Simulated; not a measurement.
Program: an electronic-structure code.

Input:

```yaml
crystal:
  periodic: [false, false, false]
  atoms:
    - { symbol: Si, position_ang: [-0.050664, -0.109794, 0.12691] }
    - { symbol: H, position_ang: [-0.174118, 0.352594, 1.570853] }
    - { symbol: O, position_ang: [1.575802, -0.141897, -0.112075] }
    - { symbol: H, position_ang: [1.712264, -0.652804, -1.040225] }
    - { symbol: F, position_ang: [-0.64866, 0.952081, -1.036713] }
    - { symbol: O, position_ang: [-0.689989, -1.683695, -0.106592] }
    - { symbol: H, position_ang: [0.099336, -0.009794, 0.12691] }
basis:
  gaussian: { orbitals: STO-3G }
hamiltonian:
  xc: pbe0
  dispersion: d4
md:
  timestep: 0.5
  n_steps: 25
  ensemble: nvt_langevin
  temperature: 2000.0
  initial_velocities: maxwell_boltzmann
  seed: 847847
  friction: 0.05
```

Launched with:

```bash
$ dft run input.yaml --threads 1 --pin off --max-ram 2048MiB --backend cpu --events-out ev --progress --plain --runs-dir out
```

What happens when this is run, and what is wrong with the input?

The last atom was typed 0.18 Å from the first. The program accepted the input, but its numbers aren't properties of this system. All steps were run.

```
md step     0: t =     0.00 fs  T =  1714.3 K  F+E_penalty+E_count = -14081.96911862 eV  E_kin = 1.551120 eV  (27 SCF iters)
[... lines left out ...]
Total energy: -14516.07099812 eV, -533.4557698346 hartree
Atom 0 at    -3.074894    -1.563810     0.218434 Å, force     4.495260    -1.985939    -0.699977 eV/Å
Atom 1 at    -1.064513     0.182426    -0.480631 Å, force    -1.947206    -4.925273     2.065312 eV/Å
Atom 2 at     1.478363    -0.015956    -0.308315 Å, force    -0.117642    -0.297239    -0.149135 eV/Å
Atom 3 at     1.767966    -0.906890    -0.784022 Å, force    -0.179448     0.313282     0.154377 eV/Å
Atom 4 at    -0.729029     0.964118    -0.809503 Å, force     2.096549     4.646939    -2.004776 eV/Å
Atom 5 at    -0.517596    -2.785925    -0.170653 Å, force    -4.347360     2.248333     0.634201 eV/Å
Atom 6 at    84.272887    55.878347     0.617631 Å, force    -0.000152    -0.000103    -0.000002 eV/Å
Dipole moment:    -8.181649    -5.056119     0.085003 e Å
```

The PBE0-D4/STO-3G dynamics run behind this (7 atoms in its input) took 41 s of wall time on one thread of Arm Neoverse V2, with a peak memory of 0.085 GiB. The host was shared with other jobs. The program was a development build.
